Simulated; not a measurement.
All-electron atom: Pu2+ in [Xe] 4f14 5d10 5f6 6s1.75 6p6 6d0.25 (fractional occupations, a model configuration). Calculated with a radial shooting solver on a logarithmic mesh with Libxc functionals: Dirac Kohn-Sham, BLYP, spin-unpolarised, spherical densities, finite nucleus; open shells are shared between the two j in proportion to 2j + 1; Fermi nuclear charge, rms radius 5.8948 fm.

Unscreened Slater integrals over Kohn-Sham orbitals (eV). Large and small components are both included.

integral,value
"F0(6d5/2,6d5/2)",8.6665
"F2(6d5/2,6d5/2)",4.5921
"F4(6d5/2,6d5/2)",3.0441
"F0(6d5/2,6d3/2)",8.8497
"F2(6d5/2,6d3/2)",4.6779
"G2(6d5/2,6d3/2)",4.6684
"G4(6d5/2,6d3/2)",3.0950
"F0(6d5/2,5f7/2)",10.624
"F2(6d5/2,5f7/2)",3.5631
"F4(6d5/2,5f7/2)",1.9284
"G1(6d5/2,5f7/2)",2.3659
"G3(6d5/2,5f7/2)",1.6874
"G5(6d5/2,5f7/2)",1.2465
"F0(6d5/2,5f5/2)",10.679
"F2(6d5/2,5f5/2)",3.4811
"F4(6d5/2,5f5/2)",1.8582
"G1(6d5/2,5f5/2)",2.1832
"G3(6d5/2,5f5/2)",1.5817
"G5(6d5/2,5f5/2)",1.1748
"F0(6d3/2,6d3/2)",9.0483
"F2(6d3/2,6d3/2)",4.7867
"F0(6d3/2,5f7/2)",11.024
"F2(6d3/2,5f7/2)",3.8468
"G3(6d3/2,5f7/2)",1.8988
"G5(6d3/2,5f7/2)",1.3971
"F0(6d3/2,5f5/2)",11.086
"F2(6d3/2,5f5/2)",3.7658
"G1(6d3/2,5f5/2)",2.5042
"G3(6d3/2,5f5/2)",1.7882
"F0(5f7/2,5f7/2)",17.859
"F2(5f7/2,5f7/2)",8.6380
"F4(5f7/2,5f7/2)",5.5573
"F6(5f7/2,5f7/2)",4.0501
"F0(5f7/2,5f5/2)",18.145
"F2(5f7/2,5f5/2)",8.7911
"F4(5f7/2,5f5/2)",5.6612
"G2(5f7/2,5f5/2)",8.7807
"G4(5f7/2,5f5/2)",5.6560
"G6(5f7/2,5f5/2)",4.1242
"F0(5f5/2,5f5/2)",18.443
"F2(5f5/2,5f5/2)",8.9583
"F4(5f5/2,5f5/2)",5.7762

Timing: the calculation behind this needed 0.28 s of wall time on one thread (processor not recorded).
